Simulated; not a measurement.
Ionisation ladder of neodymium, from Nd22+ to Nd43+. Each ion is in the ground configuration listed by NIST, and IE = E(next ion) - E(this ion). Method: non-relativistic Kohn-Sham, LDA (Slater exchange, Perdew-Wang correlation), spin-unpolarised, spherical densities, point nucleus; relativity is left out, which matters for an element this heavy; computed with a radial shooting solver on a logarithmic mesh with Libxc functionals.

species,configuration,E (hartree),"IE, Delta-SCF (eV)",-e(HOMO) (eV),HOMO,<r> HOMO (bohr),"IE, NIST (eV)",kind,error (eV)
Nd22+,[Kr] 4d2,-9072.6517,676.83,657.93,4d,0.599,678,theory,-1.2
Nd23+,[Kr] 4d1,-9047.7786,715.04,695.84,4d,0.592,714,theory,+1.0
Nd24+,[Kr],-9021.5016,856.78,837.31,4p,0.585,859,theory,-2.2
Nd25+,[Ar] 3d10 4s2 4p5,-8990.0155,895.98,876.32,4p,0.580,896,theory,0.0
Nd26+,[Ar] 3d10 4s2 4p4,-8957.0886,935.54,915.71,4p,0.575,939,theory,-3.5
Nd27+,[Ar] 3d10 4s2 4p3,-8922.7080,975.42,955.43,4p,0.571,978,theory,-2.6
Nd28+,[Ar] 3d10 4s2 4p2,-8886.8619,1015.5,995.45,4p,0.566,1049,theory,-33.5
Nd29+,[Ar] 3d10 4s2 4p1,-8849.5412,1055.8,1035.7,4p,0.561,1092,theory,-36.2
Nd30+,[Ar] 3d10 4s2,-8810.7404,1154.6,1134.5,4s,0.557,1191,theory,-36.4
Nd31+,[Ar] 3d10 4s1,-8768.3113,1193.7,1174.4,4s,0.553,1238.4,semi-emp.,-44.7
Nd32+,[Ar] 3d10,-8724.4424,2145.8,2098.4,3d,0.235,2134,theory,+11.8
Nd33+,[Ar] 3d9,-8645.5870,2241.4,2193.4,3d,0.233,2224,theory,+17.4
Nd34+,[Ar] 3d8,-8563.2157,2338.6,2289.8,3d,0.230,2321,theory,+17.6
Nd35+,[Ar] 3d7,-8477.2738,2437.2,2387.7,3d,0.228,2425,theory,+12.2
Nd36+,[Ar] 3d6,-8387.7071,2537.3,2487.0,3d,0.226,2525,theory,+12.3
Nd37+,[Ar] 3d5,-8294.4621,2638.9,2587.9,3d,0.223,2627,theory,+11.9
Nd38+,[Ar] 3d4,-8197.4862,2741.8,2690.1,3d,0.221,2758,theory,-16.2
Nd39+,[Ar] 3d3,-8096.7275,2846.1,2793.7,3d,0.219,2861,theory,-14.9
Nd40+,[Ar] 3d2,-7992.1354,2951.8,2898.7,3d,0.217,2974,theory,-22.2
Nd41+,[Ar] 3d1,-7883.6605,3058.7,3005.0,3d,0.215,3078,theory,-19.3
Nd42+,[Ar],-7771.2546,3346.8,3299.8,3p,0.246,3371,theory,-24.2
Nd43+,[Ne] 3s2 3p5,-7648.2611,3441.2,3393.9,3p,0.244,3465,theory,-23.8

Reference values: NIST Atomic Spectra Database (exp. = measured, semi-emp. = semi-empirical, theory = theoretical value adopted there). The ionisation energy per charge of the ion left behind rises most, in proportion, at Nd32+ ([Ar] 3d10), from 37.304 to 65.023 eV. Relativity is left out here, which matters for elements this heavy. Spin polarisation and multiplet splitting are left out, so open shells lie too high by an amount that depends on their filling.

Beside tabulated values, note that spin-unpolarised runs miss the spin-polarisation part of the exchange energy of open shells.

Timing: 23 timed runs behind this needed 0.05 to 0.08 s of wall time each (median 0.06 s), on one thread (processor not recorded).
